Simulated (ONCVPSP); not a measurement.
Building the ONCV potential for praseodymium (PBEsol, scalar-relativistic).

ONCVPSP 4.0.1 was run on this input:

```
# ATOM AND REFERENCE CONFIGURATION
# atsym  z   nc   nv     iexc    psfile
  Pr 59.00   10    4  -116133      upf
#
#   n    l    f
    1    0    2.00
    2    0    2.00
    2    1    6.00
    3    0    2.00
    3    1    6.00
    3    2   10.00
    4    0    2.00
    4    1    6.00
    4    2   10.00
    5    0    2.00
    4    3    3.00
    5    1    6.00
    5    2    1.00
    6    0    1.00
#
# PSEUDOPOTENTIAL AND OPTIMIZATION
# lmax
    3
#
#   l,   rc,      ep,       ncon, nbas, qcut
    0    3.95    0.00    4    8    1.40
    1    1.85    0.00    3    7    4.60
    2    3.20    0.00    4    8    4.50
    3    1.55    0.00    4    8    9.90
#
# LOCAL POTENTIAL
# lloc, lpopt,  rc(5),   dvloc0
    4    5    1.30    0.00
#
# VANDERBILT-KLEINMAN-BYLANDER PROJECTORs
# l, nproj, debl
    0    2    1.50
    1    2    0.40
    2    1    2.50
    3    3    0.90
#
# MODEL CORE CHARGE
# icmod, fcfact, rcfact
    3    2.75    1.05
#
# LOG DERIVATIVE ANALYSIS
# epsh1, epsh2, depsh
   -2.00    5.00    0.02
#
# OUTPUT GRID
# rlmax, drl
    6.00    0.01
#
# TEST CONFIGURATIONS
# ncnf
    4
# nvcnf
#   n    l    f
    4
    4    3    3.00
    5    1    6.00
    5    2    0.00
    6    0    2.00
#
    4
    4    3    3.00
    5    1    6.00
    5    2    0.00
    6    0    1.00
#
    4
    4    3    3.00
    5    1    6.00
    5    2    0.00
    6    0    0.00
#
    5
    4    3    3.00
    5    1    6.00
    5    2    0.00
    6    0    0.00
    6    1    2.00
#
```

Command:

```bash
oncvpsp.x < Pr.dat > Pr.out
```

Resulting log (shortened: citation, most of the input echo, consistency checks and plot data are left out):

```
ONCVPSP  (Optimized Norm-Conservinng Vanderbilt PSeudopotential)
scalar-relativistic version 4.0.1

LXC   Exchange
LXC     Perdew, Burke & Ernzerhof SOL (GGA)
LXC   Correlation
LXC     Perdew, Burke & Ernzerhof SOL (GGA)

sratom123: lschfb convergence ERROR n,l,iter=   4   3   4
```

The run stopped because the all-electron bound-state solver failed for one shell.

The run took about 0.06 s on one core of a shared server CPU.
